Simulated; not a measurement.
A set of 12 reactions (redistribution), with CCSD(T)/CBS values in kJ/mol:

| reaction | ΔE |
| --- | --- |
| `[NH2][Ta]([NH2])([F])=[S]` + `[NH2][GeH2][Cl]` → `[NH2][Ta]([F])(=[S])[Cl]` + `[NH2][GeH2][NH2]` | 4.7 |
| `[O]=[W](=[O])([OH])[OH]` + `[OH][SnH2][Cl]` → `[O]=[W](=[O])([OH])[Cl]` + `[OH][SnH2][OH]` | 41.0 |
| `C[O][Sc]([F])[F]` + `N#[C][GeH]([F])[F]` → `[F][Sc]([F])[F]` + `C[O][GeH]([F])[C]#N` | -20.2 |
| `C=C[Si](N)(O)O` + `[CH3][Al]([SH])[Cl]` → `C=C[Si](N)(O)Cl` + `[CH3][Al]([OH])[SH]` | 33.3 |
| `O=[CH][GeH3]` + `O[Si@H](F)N[Si@H](O)Cl` → `O=[CH][GeH2][Cl]` + `O[SiH2]N[SiH](O)F` | 47.7 |
| `[SiH3][CH2][SbH2]` + `B[SiH2][SiH2]Cl` → `Cl[SiH2][SbH2]` + `B[SiH2]C[SiH3]` | -49.8 |
| `C[CH]([AlH2])[GeH3]` + `O[SiH2]S[SiH2]Cl` → `O[SiH2][S][GeH3]` + `C[CH]([AlH2])[SiH2]Cl` | -18.3 |
| `BN(C)[SiH2]Cl` + `OC[SiH2]F` → `BCO` + `CN([SiH2]F)[SiH2]Cl` | 49.4 |
| `[NH2][SnH]([F])[O][SiH3]` + `[CH3][AlH][Br]` → `[CH3][SnH]([NH2])[F]` + `[SiH3][O][AlH][Br]` | -101.8 |
| `[NH2][Zr]([F])([Cl])[Cl]` + `C[N](C)[In]([SH])[Cl]` → `C[N](C)[Zr]([NH2])([F])[Cl]` + `[SH][In]([Cl])[Cl]` | -10.4 |
| `OC[SiH2]O[SiH3]` + `NC(F)[TeH]` → `OC[SiH2][TeH]` + `NC(F)O[SiH3]` | 35.6 |
| `B[Se][AlH][CH3]` + `F[SiH2]O[SiH3]` → `[CH3][AlH][O][SiH3]` + `B[Se][SiH2]F` | 34.6 |

Computed with an electronic-structure code on PBE0-D4/def2-TZVP structures; ΔE is electronic, products minus reactants. CCSD(T)/CBS adds triple-zeta CCSD(T) − MP2 to the extrapolated MP2 energy (def2 sets, frozen cores). DFT in def2-TZVPP. B3LYP here is the variant with VWN-RPA as its local correlation; programs differ in this. def2 core potentials past Kr. For Br, Ge, In, Sb, Sc, Se, Sn, Ta, Te, W, Zr outer-core shells are correlated without core-valence functions, which leaves a few kJ/mol of doubt a bond. Scalar relativity is left out up to krypton. Each species was taken in one conformer, which may not be the lowest. Close contacts that the SMILES don't draw, and that count in the energies: Cl···B 2.28 Å in `B[SiH2][SiH2]Cl`; Cl···Al 2.56 Å in `C[CH]([AlH2])[SiH2]Cl`; O···B 1.68 Å in `BCO`; H···Al 1.94 Å in `B[Se][AlH][CH3]`.

Question: Give the mean, mean absolute and largest difference (level minus CCSD(T)/CBS, kJ/mol) for: r2SCAN-D4, PBE0-D4, B3LYP-D4, B2PLYP, PBE, r2SCAN, PBE0, B3LYP, HF/def2-TZVPP, SCS-MP2/def2-TZVPP, CCSD(T)/def2-TZVPP, HF/def2-QZVPP, MP2/def2-QZVPP, HF/CBS(def2). (Best estimate.)

Answer: Computed: 
| level | mean | mean absolute | largest |
| --- | --- | --- | --- |
| r2SCAN-D4 | -0.9 | 3.5 | -7.2 |
| PBE0-D4 | -1.0 | 4.9 | -14.8 |
| B3LYP-D4 | -0.6 | 4.5 | -13.2 |
| B2PLYP | -2.1 | 3.0 | -9.9 |
| PBE | -1.0 | 6.2 | -15.5 |
| r2SCAN | -0.9 | 3.2 | -7.7 |
| PBE0 | -1.4 | 5.0 | -16.6 |
| B3LYP | -1.5 | 5.7 | -15.2 |
| HF/def2-TZVPP | -3.1 | 13.7 | -45.9 |
| SCS-MP2/def2-TZVPP | -3.3 | 3.9 | -9.2 |
| CCSD(T)/def2-TZVPP | -1.5 | 2.2 | -4.6 |
| HF/def2-QZVPP | -3.0 | 13.1 | -46.6 |
| MP2/def2-QZVPP | -2.5 | 3.1 | -12.9 |
| HF/CBS(def2) | -2.9 | 13.0 | -46.6 |

The largest T1 diagnostic in the set is 0.023, for `[O]=[W](=[O])([OH])[OH]` (customary mark 0.02).

CCSD(T)/CBS is a level of theory with its own doubt, and the functionals carry their triple-zeta basis error, so these figures describe this set and don't rank the functionals.

Wall-clock times of runs on species here (4 to 15 atoms): PBE0-D4/def2-TZVPP single point (48 runs), 1.1 to 14 s each on 2 to 4 threads, plus one NVIDIA H100 GPU for 7 of the runs; B3LYP-D4/def2-TZVPP single point (48 runs), 1.6 to 17 s each on 2 to 4 threads, plus one NVIDIA H100 GPU for 7 of the runs; MP2/def2-QZVPP single point (46 runs), 3.8 to 32 s each on 2 to 4 threads, plus one NVIDIA H100 GPU for 9 of the runs; CCSD(T)/def2-QZVPP single point (2 runs), 13 to 34 s each on one NVIDIA H100 GPU, with 2 threads; CCSD(T)/def2-TZVPP single point (48 runs), 3.7 s to 6.9 min each on 2 to 4 threads, plus one NVIDIA H100 GPU for 11 of the runs; PBE0-D4/def2-TZVP vibrational analysis (30 runs), 38 s to 3.6 min each on 2 to 4 threads. They ran on various AMD EPYC, Arm Neoverse and Intel Xeon processors (where recorded). Some hosts and some GPUs were shared with other jobs. The program was a development build.
